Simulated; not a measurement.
The numbers below are computed, except where a source is named.
How relativity changes the ionisation of neutral bohrium ([Rn] 5f14 6d5 7s2) to Bh+ ([Rn] 5f14 6d4 7s2). Spin-unpolarised spherical Kohn-Sham, PBE, point nucleus unless stated (finite: rms radius 5.9733 fm), a radial shooting solver on a logarithmic mesh with Libxc functionals. A level marked "c x" has the speed of light scaled by that factor and shares open shells by 2j + 1; other Dirac levels either fill j = l - 1/2 first or share by 2j + 1.

level                               E(Bh) (hartree)  E(Bh+) (hartree)  IE (eV)   HOMO  <r> HOMO (bohr)
non-rel.                                -36739.2858       -36738.8554   11.710     7s            3.732
scalar-rel.                             -41569.1574       -41568.8433    8.549     6d            2.215
scalar-rel., finite nucleus             -41479.8059       -41479.4904    8.586     6d            2.213
Dirac, 2j+1 shares                      -41885.2921       -41884.9759    8.606  6d5/2            2.314
Dirac, low j first                      -41885.4103       -41885.1370    7.437  6d5/2            2.362
Dirac, 2j+1 shares, finite nucleus      -41792.6575       -41792.3399    8.643  6d5/2            2.311
Dirac, c x 100                          -36739.6376       -36739.2072   11.710  7s1/2            3.731

NIST Atomic Spectra Database: 7.7 eV (semi-empirical). The relativistic part of the total energy of Bh is -5053 hartree (Dirac, 2j+1 shares, finite nucleus), 14 % of the non-relativistic value. Spin polarisation and multiplet splitting of open shells are left out at every level.

Beside tabulated values, note that relativity, absent from the non-relativistic runs, is large for the heavy elements, and spin-unpolarised runs miss the spin-polarisation part of the exchange energy of open shells, and scalar-relativistic runs lack spin-orbit coupling.

Cost: 14 timed runs behind this took 0.23 to 0.43 s of wall time each (median 0.3 s), on one thread (processor not recorded).
